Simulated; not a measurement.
Values are calculated unless marked as measured or tabulated.
Db28+, 77 electrons, occupied as [Kr] 4d10 4f14 5s2 5p(1/2: 2, 3/2: 3) 5d10 (not the ground configuration).

Level of theory: Dirac Kohn-Sham, PBE, spin-unpolarised, spherical densities, finite nucleus; Fermi nuclear charge, rms radius 5.96 fm (estimated from 0.836 A^(1/3) + 0.57 fm) (a radial shooting solver on a logarithmic mesh with Libxc functionals).

Energy parts (eV):
part                       energy
total                 -1072295.67
kinetic                1436828.86
electron-nucleus      -2821842.65
Hartree                 328626.97
exchange-correlation    -15908.86

Orbitals (lengths in bohr, moments of r in powers of bohr):
| orbital | occ. | eigenvalue (eV) | <r^2> |
|---|---|---|---|
| 1s1/2 | 2 | -161850.8 | 0.0001759 |
| 2s1/2 | 2 | -32509.67 | 0.002528 |
| 2p1/2 | 2 | -31589.13 | 0.001674 |
| 2p3/2 | 4 | -24017.70 | 0.002825 |
| 3s1/2 | 2 | -9111.258 | 0.01651 |
| 3p1/2 | 2 | -8673.154 | 0.01456 |
| 3p3/2 | 4 | -6867.961 | 0.02053 |
| 3d3/2 | 4 | -6181.758 | 0.01514 |
| 3d5/2 | 6 | -5849.524 | 0.01668 |
| 4s1/2 | 2 | -3041.069 | 0.07427 |
| 4p1/2 | 2 | -2832.538 | 0.07260 |
| 4p3/2 | 4 | -2327.029 | 0.09691 |
| 4d3/2 | 4 | -2000.344 | 0.09288 |
| 4d5/2 | 6 | -1912.972 | 0.09995 |
| 4f5/2 | 6 | -1485.028 | 0.08698 |
| 4f7/2 | 8 | -1459.763 | 0.09008 |
| 5s1/2 | 2 | -1264.715 | 0.2802 |
| 5p1/2 | 2 | -1173.001 | 0.2907 |
| 5p3/2 | 3 | -1021.514 | 0.3709 |
| 5d3/2 | 4 | -882.3690 | 0.4039 |
| 5d5/2 | 6 | -857.2905 | 0.4276 |

The highest occupied level is 5d5/2 at -857.29 eV. The density falls to 0.001 e/bohr^3 at r = 1.48 bohr. Summed over all electrons, <r^2> = 9.656 bohr^2, which gives a Langevin (diamagnetic) susceptibility term of -7.65 x 10^-6 cm^3/mol.

Cost: the calculation behind this needed 0.17 s of wall time on one thread (processor not recorded).
